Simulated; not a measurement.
Rh I, configuration [Kr] 4d8 5s1 (the NIST ground configuration). All-electron calculation, scalar-relativistic Kohn-Sham, PBEsol, spin-polarised, spherical densities, point nucleus; open shells are filled with parallel spins first (spin-orbit coupling, left out, can overturn this in heavy ions). Program: a radial shooting solver on a logarithmic mesh with Libxc functionals.

Unscreened Slater integrals over Kohn-Sham orbitals (eV). They are taken over the spin-up orbitals.

| integral | value |
|---|---|
| F0(5s,5s) | 7.6753 |
| F0(5s,4d) | 9.4181 |
| G2(5s,4d) | 1.7902 |
| F0(5s,4p) | 9.8514 |
| G1(5s,4p) | 0.53259 |
| F0(5s,4s) | 9.9253 |
| G0(5s,4s) | 0.34020 |
| F0(4d,4d) | 15.715 |
| F2(4d,4d) | 7.5848 |
| F4(4d,4d) | 4.8787 |
| F0(4d,4p) | 18.372 |
| F2(4d,4p) | 8.7010 |
| G1(4d,4p) | 10.780 |
| G3(4d,4p) | 6.5290 |
| F0(4d,4s) | 18.953 |
| G2(4d,4s) | 7.7283 |
| F0(4p,4p) | 22.632 |
| F2(4p,4p) | 11.841 |
| F0(4p,4s) | 23.697 |
| G1(4p,4s) | 16.040 |
| F0(4s,4s) | 24.943 |

Derived for the open shells (J is the average intra-shell exchange parameter used in DFT+U). 4d: Racah B = F2/49 - 5 F4/441 = 0.09948 eV, C = 35 F4/441 = 0.3872 eV, C/B = 3.89, F4/F2 = 0.643, J = (F2 + F4)/14 = 0.8902 eV.

Timing: the calculation behind this took 0.2 s on one thread of AMD EPYC 7R43. The host was shared with other jobs.
